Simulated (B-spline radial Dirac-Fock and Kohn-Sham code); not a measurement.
## Core-level shifts of rutherfordium with charge state

Model: Dirac-Fock (average of configuration) total-energy differences with a finite nucleus, the Breit interaction including its frequency dependence, and self-energy and vacuum-polarisation corrections. Program: a radial B-spline solver. Each ion is free and in its tabulated ground configuration. No correlation.

Reference: Rf⁸⁰⁺, [Ar] 3d6, with K 163509.9 eV, L1 37486.2 eV, M1 14120.9 eV, M2 13713.7 eV, M3 11859.6 eV. Shifts from it, in eV (a dash: the subshell is empty, belongs to an open shell averaged over j, or its hole state is left out as unreliable):

```
  ion  configuration        K       L1       M1       M2       M3
Rf⁸¹⁺       [Ar] 3d5        ?        ?        ?        ?        ?
Rf⁸²⁺       [Ar] 3d4   +542.8   +523.9   +396.4   +406.2   +376.9
Rf⁸³⁺       [Ar] 3d3   +818.1   +789.2   +596.6   +611.5   +567.3
Rf⁸⁴⁺       [Ar] 3d2  +1096.0  +1056.7   +798.1   +818.2   +759.0
Rf⁸⁵⁺       [Ar] 3d1  +1376.4  +1326.5  +1000.8  +1026.4   +952.1
Rf⁸⁶⁺   [Ne] 3s2 3p6  +1659.4  +1598.4  +1204.9  +1235.9  +1146.5
Rf⁸⁷⁺   [Ne] 3s2 3p5  +1981.2  +1863.6  +1390.0        –        –
```

Question: Give the missing shifts for Rf⁸¹⁺.

Answer: K +270.1, L1 +260.8, M1 +197.6, M2 +202.4, M3 +187.8 (eV).

Values without a named source are computed, but for edge energies of neutral atoms, which are taken from tables.
